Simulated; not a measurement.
The numbers below are computed, except where a source is named.
Species: Rg. Configuration: [Rn] 5f14 6d10 7s1 (a chosen configuration; the ground configuration is not known). Code: a radial shooting solver on a logarithmic mesh with Libxc functionals. Model: Dirac Kohn-Sham, PBE, spin-unpolarised, spherical densities, finite nucleus; Fermi nuclear charge, rms radius 6.05 fm (estimated from 0.836 A^(1/3) + 0.57 fm).

Normalised radial functions P(r) = r R(r) (large component), r in bohr:

```
   r/bohr * 5f7/2, o 6d5/2 (the largest magnitude, 1.28, reaches the edge; | marks zero, & curves that meet)
 0.001571                             &
 0.002146                             &
 0.002932                             &
 0.004005                             &
 0.005471                             &
 0.007475                             &
  0.01021                             &
  0.01395                             &
  0.01906                             *o
  0.02604                             *o
  0.03557                             |*o
   0.0486                             | *o
  0.06639                             |   &
   0.0907                             |  o    *
   0.1239                             o            *
   0.1693                         o   |               *
   0.2313                        o    |           *
   0.3159                            *o
   0.4316           *                 |      o
   0.5897  *                          |     o
   0.8056     *                    o  |
    1.101               *o            |
    1.503            o          *     |
    2.054               o           * |
    2.806                    o        *
    3.834                        o    *
    5.237                           o *
    7.155                             &
```

5f7/2: eigenvalue -59.693 eV, 1 radial node at r = 0.309 bohr, <r> = 0.741 bohr, 90 % of the charge inside 1.12 bohr. 6d5/2: eigenvalue -5.446 eV, 3 radial nodes at r = 0.123, 0.312, 0.738 bohr, <r> = 1.94 bohr, 90 % of the charge inside 3.03 bohr.

The run behind this took 0.19 s of wall time on one thread (processor not recorded).
